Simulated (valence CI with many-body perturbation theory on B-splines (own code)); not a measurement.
E1 line list for Bk XCII

Calculated by relativistic CI+MBPT: four valence electrons over a frozen Dirac-Fock core [He], a basis of 11 s, 11 p, 9 d, 7 f, 5 g, 2 h, 1 i functions for each j, with the one-electron correlation potential Σ1, the two-electron term Σ2, the three-electron term Σ3, Breit, model QED; selected CI, second order for the rest (own B-spline code, finite nucleus).

The last digits are not significant, and no measured levels were compared; by estimate large intervals hold to a few tenths of a per cent, small ones and those within an open d or f shell to about a per cent. Among the levels kept, up to 280 cm⁻¹ of a level comes from second order outside the variational space, and about a tenth of that is noise between levels of different J, which matters for small intervals.

Lines 101 to 150 of 174 in falling wavelength, among levels below 27675 eV, chosen from the strongest by gf and those to the six lowest levels. Wavelengths and rates use the calculated energies. Electric multipoles are in the length gauge, E1 and E2 with the static RPA response of the core. Weak lines are less certain than strong ones. Lines between different terms over intervals too small for the method are left out, as are lines whose strength nearly cancels. The highest levels of a list are the least certain.

Levels are named by their leading jj configuration (3d3/2^4 stands for four electrons in 3d with j = 3/2), which in mixed levels can hold well under half, so a name can repeat and another be missing. Letters in brackets count levels of one name in rising energy.

```tsv
λ vac (nm)	Upper	Lower	A (s⁻¹)	S (a.u.)
0.08176	(2s^2 2p3/2 3s) J=2	(2s^2 2p3/2^2) J=2	5.02e+14	6.76e-04
0.08168	(2s^2 2p3/2 3s) J=1	(2s^2 2p3/2^2) J=2	8.31e+14	6.71e-04
0.07388	(2s 2p1/2^2 3d3/2) J=1	(2s 2p1/2^2 2p3/2) J=1	6.30e+14	3.76e-04
0.07386	(2s 2p1/2^2 3d3/2) J=2	(2s 2p1/2^2 2p3/2) J=1	5.13e+13	5.10e-05
0.07332	(2s 2p1/2^2 3d3/2) J=1	(2s 2p1/2^2 2p3/2) J=2	1.34e+14	7.82e-05
0.07330	(2s 2p1/2^2 3d3/2) J=2	(2s 2p1/2^2 2p3/2) J=2	7.68e+14	7.46e-04
0.07327	(2s^2 2p1/2 3d3/2) J=2	(2s^2 2p1/2 2p3/2) J=2	7.25e+14	7.04e-04
0.07321	(2s^2 2p1/2 3d3/2) J=2	(2s^2 2p1/2 2p3/2) J=1	8.12e+13	7.86e-05
0.07315	(2s^2 2p1/2 3d3/2) J=1	(2s^2 2p1/2 2p3/2) J=2	1.30e+14	7.52e-05
0.07308	(2s^2 2p1/2 3d3/2) J=1	(2s^2 2p1/2 2p3/2) J=1	6.77e+14	3.91e-04
0.07303	(2s^2 2p3/2 3d3/2) J=2	(2s^2 2p3/2^2) J=2	5.48e+14	5.26e-04
0.07299	(2s^2 2p3/2 3d3/2) J=3	(2s^2 2p3/2^2) J=2	2.06e+14	2.76e-04
0.07295	(2s^2 2p3/2 3d3/2) J=1	(2s^2 2p3/2^2) J=2	8.66e+14	4.98e-04
0.07222	(2s 2p1/2^2 3d5/2) J=2	(2s 2p1/2^2 2p3/2) J=1	4.19e+15	3.90e-03
0.07217	(2s 2p1/2 2p3/2 3p3/2) J=3	(2s^2 2p3/2^2) J=2	3.44e+12	4.47e-06
0.07177	(2s 2p1/2^2 3d5/2) J=3	(2s 2p1/2^2 2p3/2) J=2	4.69e+15	5.99e-03
0.07177	(2s 2p1/2^2 3p3/2) J=2	(2s^2 2p1/2 2p3/2) J=2	1.79e+14	1.63e-04
0.07170	(2s 2p1/2^2 3p3/2) J=2	(2s^2 2p1/2 2p3/2) J=1	1.57e+15	1.43e-03
0.07168	(2s 2p1/2^2 3d5/2) J=2	(2s 2p1/2^2 2p3/2) J=2	4.21e+14	3.83e-04
0.07168	(2s^2 2p1/2 3d5/2) J=3	(2s^2 2p1/2 2p3/2) J=2	4.70e+15	5.98e-03
0.07163	(2s^2 2p1/2 3d5/2) J=2	(2s^2 2p1/2 2p3/2) J=2	3.06e+14	2.77e-04
0.07157	(2s^2 2p1/2 3d5/2) J=2	(2s^2 2p1/2 2p3/2) J=1	2.72e+15	2.46e-03
0.06200	(2s^2 2p3/2 3p1/2) J=2	(2s 2p1/2^2 2p3/2) J=1	5.07e+12	2.98e-06
0.06127	(2s 2p1/2 2p3/2 3s) J=2 [b]	(2s 2p1/2^2 2p3/2) J=1	2.14e+13	1.22e-05
0.06113	(2s 2p1/2 2p3/2 3s) J=2 [a]	(2s 2p1/2^2 2p3/2) J=2	1.02e+14	5.73e-05
0.06101	(2s 2p1/2 2p3/2 3s) J=1 [b]	(2s 2p1/2^2 2p3/2) J=1	1.50e+14	5.04e-05
0.06101	(2s 2p1/2 2p3/2 3s) J=3	(2s 2p1/2^2 2p3/2) J=2	1.88e+14	1.47e-04
0.06101	(2s 2p1/2 2p3/2 3s) J=0	(2s 2p1/2^2 2p3/2) J=1	1.82e+14	2.03e-05
0.06100	(2s 2p1/2 2p3/2 3s) J=1 [a]	(2s 2p1/2^2 2p3/2) J=2	1.54e+14	5.19e-05
0.06097	(2s 2p1/2 2p3/2 3s) J=2 [c]	(2s 2p1/2^2 2p3/2) J=1	1.43e+14	8.02e-05
0.06096	(2s 2p1/2 2p3/2 3s) J=1 [c]	(2s 2p1/2^2 2p3/2) J=1	3.83e+13	1.29e-05
0.06095	(2s^2 2p1/2 3s) J=1	(2s^2 2p1/2^2) J=0	1.65e+14	5.54e-05
0.06088	(2s 2p1/2 2p3/2 3s) J=2 [b]	(2s 2p1/2^2 2p3/2) J=2	7.96e+13	4.43e-05
0.06070	(2s^2 2p3/2 3s) J=2	(2s^2 2p1/2 2p3/2) J=2	1.12e+14	6.19e-05
0.06066	(2s^2 2p3/2 3s) J=1	(2s^2 2p1/2 2p3/2) J=2	1.82e+14	6.02e-05
0.06065	(2s^2 2p3/2 3s) J=2	(2s^2 2p1/2 2p3/2) J=1	1.04e+14	5.75e-05
0.06061	(2s^2 2p3/2 3s) J=1	(2s^2 2p1/2 2p3/2) J=1	4.19e+13	1.38e-05
0.05934	(2s 2p1/2 2p3/2 3p1/2) J=1 [a]	(2s^2 2p1/2 2p3/2) J=2	1.74e+14	5.38e-05
0.05931	(2s 2p1/2 2p3/2 3p1/2) J=2 [a]	(2s^2 2p1/2 2p3/2) J=2	3.82e+12	1.96e-06
0.05929	(2s 2p1/2 2p3/2 3p1/2) J=1 [a]	(2s^2 2p1/2 2p3/2) J=1	4.93e+14	1.52e-04
0.05926	(2s 2p1/2 2p3/2 3p1/2) J=2 [a]	(2s^2 2p1/2 2p3/2) J=1	1.20e+15	6.15e-04
0.05924	(2p1/2^2 2p3/2 3p1/2) J=2	(2s 2p1/2^2 2p3/2) J=1	1.35e+15	6.92e-04
0.05924	(2p1/2^2 2p3/2 3p1/2) J=1	(2s 2p1/2^2 2p3/2) J=1	4.56e+14	1.40e-04
0.05922	(2s 2p1/2 2p3/2 3p1/2) J=3	(2s^2 2p1/2 2p3/2) J=2	1.75e+15	1.25e-03
0.05920	(2s 2p1/2^2 3p1/2) J=1	(2s^2 2p1/2^2) J=0	1.81e+15	5.55e-04
0.05901	(2s 2p1/2 2p3/2 3p1/2) J=2 [b]	(2s^2 2p1/2 2p3/2) J=2	1.09e+15	5.52e-04
0.05897	(2s 2p1/2 2p3/2 3p1/2) J=2 [b]	(2s^2 2p1/2 2p3/2) J=1	2.12e+14	1.07e-04
0.05889	(2s 2p1/2 2p3/2 3p1/2) J=1 [b]	(2s^2 2p1/2 2p3/2) J=2	5.31e+14	1.60e-04
0.05889	(2s 2p1/2 2p3/2 3p1/2) J=2 [c]	(2s^2 2p1/2 2p3/2) J=2	6.46e+14	3.26e-04
0.05887	(2p1/2^2 2p3/2 3p1/2) J=2	(2s 2p1/2^2 2p3/2) J=2	1.37e+15	6.90e-04
```

Run time: the run behind this needed 3.6 min on one thread of Arm Neoverse V1. The host was shared, so the time is rough.
